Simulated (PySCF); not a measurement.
# SiGeBH2O4F3

The system: SiGeBH2O4F3, a germylene (divalent Ge1, bonded to 2 O); neutral, singlet. The structure, one conformer, was relaxed in the gas phase by PBE0-D3(BJ)/def2-SVP. No frequency run checks that it is a minimum.

SMILES: OB(O)[O][Ge][O][Si](F)(F)F

Coordinates in Å:
```
Ge1    -1.167   -1.845    1.208
O2      0.414   -1.840    0.359
B3      0.898   -1.035   -0.642
O4      0.010   -0.283   -1.358
O5      2.223   -0.994   -0.945
O6     -1.567   -0.083    1.156
Si7    -1.107    1.404    0.730
F8      0.489    1.575    0.713
F9     -1.640    2.445    1.822
F10    -1.694    1.903   -0.666
H11     0.443    0.280   -2.008
H12     2.738   -1.551   -0.353
```

Shieldings: GIAO PBE0/pcSseg-1. Shifts are against computed references at the same level: H TMS (σ 31.27 ppm), Si TMS (σ 352.0 ppm). Core levels by delta-SCF with SCAN, pcX-2 on the ionised atom and pcseg-1 elsewhere, spin-free X2C; from the vacuum level, for chosen atoms.

Task: Give the NMR and core-level values of the distinct atoms.

Result: 
```csv
atoms,bonded to,σ (ppm),δ (ppm),core level (eV)
Ge1,2 O,1324.0,-,-
O2,1 B + 1 Ge,80.6,-,1s 538.11
B3,3 O,82.7,-,1s 198.49
O4,1 B + 1 H,239.9,-,1s 539.39
O5,1 B + 1 H,243.4,-,1s 539.34
O6,1 Ge + 1 Si,137.8,-,1s 538.32
Si7,3 F + 1 O,458.6,-106.6,-
F8,1 Si,329.7,-,-
F9,1 Si,335.0,-,-
F10,1 Si,336.1,-,-
H11,1 O,28.04,3.23,-
H12,1 O,28.18,3.09,-
```

Values are those of this one static structure; atoms that internal rotation interchanges would show their mean in an NMR spectrum.

Task: Which of O2, O4, O5, O6 holds its core electrons tightest, and by how much against the loosest?

Result: O4 (bonded to 1 B + 1 H), by 1.28 eV over O2 (bonded to 1 B + 1 Ge).

Task: By CAM-B3LYP/def2-SVPD (TDDFT singlets, Tamm-Dancoff triplets, ionisation by delta-SCF), where does absorption start, and what does vertical ionisation take?

Result: The lowest singlet lies at 5.34 eV (f 0.092), the lowest triplet at 3.56 eV; vertical ionisation takes 11.12 eV.

Shieldings and excitations lack spin-orbit coupling, which matters at and next to atoms heavier than Zn.

Timing: 3 timed runs behind this (inputs of 12 atoms) took 41 s to 6.7 min of wall time each, on one thread of Arm Neoverse V2. For example: PBE0/pcSseg-1 NMR shielding, 41 s; TDDFT CAM-B3LYP/def2-SVPD, 6.7 min. The times give a sense of scale, and aren't a controlled comparison. The hosts were shared with other jobs.
